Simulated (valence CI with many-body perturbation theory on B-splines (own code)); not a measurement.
## Hyperfine factors and g values of Rg XL

Calculated by valence CI with perturbative core correlation (CI+MBPT): four valence electrons over a frozen Dirac-Fock core [Xe] 4f14, a basis of 7 s, 7 p, 8 d, 6 f, 4 g, 1 h functions for each j, with the one-electron correlation potential Σ1, the two-electron term Σ2, the three-electron term Σ3, Breit, model QED; selected CI, second order for the rest, scaled by the run's own slope (own B-spline code, finite nucleus).

The last digits are not significant, and no measured levels were compared; by estimate large intervals hold to a few tenths of a per cent, small ones and those within an open d or f shell to about a per cent. Excitations out of the core, of the other parity, are not computed and may begin above about 129 eV (a cautious bound); beyond it only levels of the ground parity were kept, without lifetimes. The start configuration was taken from a lighter ion of the sequence.

A/g_I is the dipole constant over the nuclear g factor μ/I (μ in nuclear magnetons, uniformly magnetised nucleus), B/Q the quadrupole constant per barn. Both hold the static response of the core; the bare values leave it out. Large factors of s and p1/2 electrons are usually good to 5 to 10 %; those of open d and f shells near neutrality can be off by tens of per cent, and small factors of p3/2, d and f electrons come from cancelling terms and can be off by a factor of two or in sign, in half-filled shells by more. B is blank for J = 1/2, where it vanishes, and for nearly pure S terms. Energies count from the lowest level. Levels with J = 0 are left out.

Levels are named by their leading jj configuration (3d3/2^4 stands for four electrons in 3d with j = 3/2), which in mixed levels can hold well under half, so a name can repeat and another be missing. Letters in brackets count levels of one name in rising energy.

```csv
Level,E (cm⁻¹),g,A/g_I (MHz),A/g_I bare,B/Q (MHz/b),B/Q bare
(5d3/2^3 5d5/2) J=1,281080,1.497,-9720,-4680,6150,5370
(5d3/2^3 5d5/2) J=4,314960,1.056,19600,21800,-2440,-3600
(5d3/2^3 5d5/2) J=2,322210,1.179,11600,14600,28900,26600
(5d3/2^3 5d5/2) J=3,329770,1.098,17100,19700,22200,20000
(5d3/2^2 5d5/2^2) J=2 [a],584160,1.343,-1040,2490,13000,12000
(5d3/2^2 5d5/2^2) J=4 [a],595640,1.138,14300,17100,-13100,-12800
(5d3/2^2 5d5/2^2) J=3 [a],598280,1.198,9790,12800,4240,3750
(5d3/2^2 5d5/2^2) J=5,610330,1.087,17200,19400,19100,17100
(5d3/2^2 5d5/2^2) J=6,620580,1.069,18700,20900,24700,22000
(5d3/2^2 5d5/2^2) J=1,621290,1.036,21900,24200,4720,4130
(5d3/2^2 5d5/2^2) J=3 [b],628300,1.047,20700,23000,3710,3350
(5d3/2^2 5d5/2^2) J=4 [b],633340,1.036,20500,22400,-2960,-2230
(5d3/2^2 5d5/2^2) J=2 [b],635680,1.069,18600,20700,13500,12400
(5d3/2^2 5d5/2^2) J=2 [c],667590,0.965,26200,27900,-5150,-5010
(5d3/2^2 5d5/2^2) J=4 [c],679860,1.174,11800,14800,37700,34400
(5d3/2^2 5d5/2^2) J=2 [d],712490,1.085,18200,20700,-17700,-15900
(5d3/2 5d5/2^3) J=4 [a],900310,1.186,10400,13200,-26400,-24500
(5d3/2 5d5/2^3) J=3 [a],902090,1.236,6090,8940,4840,4960
(5d3/2 5d5/2^3) J=1 [a],914720,1.067,16200,17400,7910,6750
(5d3/2 5d5/2^3) J=5,921760,1.139,13900,16600,-16400,-15300
(5d3/2 5d5/2^3) J=6,924810,1.090,16800,19000,33200,31000
(5d3/2 5d5/2^3) J=2 [a],939510,1.056,19900,22200,17300,15100
(5d3/2 5d5/2^3) J=3 [b],945260,1.087,17200,19400,5950,6310
(5d3/2 5d5/2^3) J=1 [b],979440,1.386,-1440,3250,-16500,-14700
(5d3/2 5d5/2^3) J=3 [c],981630,1.060,19000,21100,30900,27700
(5d3/2 5d5/2^3) J=4 [b],984380,1.055,19300,21300,31800,29600
(5d3/2 5d5/2^3) J=2 [b],990510,1.122,15100,17600,-42100,-38300
(5d5/2^4) J=4,1232300,1.177,10600,13200,-25600,-22900
(5d5/2^4) J=2,1253900,1.151,11400,13500,19000,17000
```

Run time: the calculation behind this needed 92 s of wall time on one thread of Intel Xeon at 2.3 GHz. The host was shared with other jobs, which can slow a run.
